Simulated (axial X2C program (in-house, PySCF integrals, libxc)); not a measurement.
# What spin–orbit coupling does to RaH⁺

Calculated with an in-house relativistic program for diatomic molecules. Spin-free means the one-electron spin-free X2C Hamiltonian; two-component (2c) means X2C with spin–orbit coupling and atomic mean-field two-electron Coulomb and Gaunt terms, so the difference of the two also holds small scalar two-electron terms. Basis: Ra dyall-cv3z [15s17p11d7f1g], H dyall-v3z [6s2p1d] (cores contracted in-house); Gaussian nuclei, density fitting, unrestricted open shells. Masses: Ra 226.025 u, H 1.008 u.

Spin-free state: M_S = 0, Λ = 0 (closed shell); fragments Ra+ + H.

| level | Re (Å) | ωe (cm⁻¹) | De (eV) | μ (D) |
| --- | --- | --- | --- | --- |
| PBE0 | 2.224 | 1317.9 | 2.053 | -4.84 |
| HF | 2.274 | 1302.0 | 1.193 | -6.16 |
| MP2 | 2.227 | 1335.6 | 1.770 | n/a |
| CCSD | 2.242 | 1297.4 | 1.992 | n/a |
| CCSD(T) | 2.241 | 1293.2 | 1.993 | n/a |
| TPSS | 2.225 | 1311.7 | 2.440 | -4.66 |

Correlated methods: 10 electrons correlated (number of frozen shells: Ra 5 s, 4 p, 3 d, 1 f; H none), 234 virtual spin orbitals or spinors in MP2, 90 natural virtuals in coupled cluster.

Dipoles are positive if H is the positive end and refer to the centre of mass.

Two-component determinant lowest at the distance of the search:

Ω = 0 (closed shell); fragments Ra+ + H.

| level | Re (Å) | ωe (cm⁻¹) | De (eV) | μ (D) |
| --- | --- | --- | --- | --- |
| PBE0 | 2.219 | 1324.5 | 2.070 | -4.79 |
| HF | 2.268 | 1309.0 | 1.208 | -6.08 |
| MP2 | 2.222 | 1342.0 | 1.790 | n/a |
| CCSD | 2.237 | 1304.2 | 2.008 | n/a |
| CCSD(T) | 2.237 | 1300.0 | 2.010 | n/a |
| TPSS | 2.220 | 1318.3 | 2.455 | -4.62 |

Question: From the two tables, how do the constants change at the CCSD(T) level (2c against spin-free)?

Answer: At the CCSD(T) level Re goes down by 0.004 Å and ωe increases by 6.8 cm⁻¹; De changes by 0.017 eV.

Occupations by symmetry block were frozen at the best pattern of an incomplete PBE0 search. The closed shell is kept restricted, so the energy runs too high when the bond is stretched far. De is counted from the lowest determinant-based energies of the atoms at the same level, without counterpoise correction. CCSD and (T) use frozen natural virtuals with an MP2 correction for the truncation; (T) itself is uncorrected, so its De runs slightly low.

Timing: 10 timed runs behind this (inputs of 2 atoms) took 1.6 to 21 s of wall time each (median 3.9 s), on one thread of AMD EPYC 7B13 (Zen 3). The hosts were shared with other jobs.
